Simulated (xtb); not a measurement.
F$_{3}$In, charge -1, doublet, geometry from GFN2-xTB (such geometries of metal compounds can be far from the true shape) (a state made from the parent by changing its charge; the spin is typed, not shown lowest).

Input for xtb:
```
$ xtb mol.xyz --gfn 1 --chrg -1 --uhf 1 --json

# file mol.xyz
4

In    -0.00000000     0.00000000    -0.00000000
F     -1.95003473    -1.18606829     0.03491373
F      0.01763842     2.14457977    -0.78171535
F      1.93239631    -0.95851148     0.74680162
```

Q: Estimate the partial charges in atom order that GFN1-xTB in xtb returns for this input.

A: In1 0.39, F2 -0.46, F3 -0.46, F4 -0.46

Q: Give the total energy at the level GFN1-xTB.

A: -17.2689 Eh
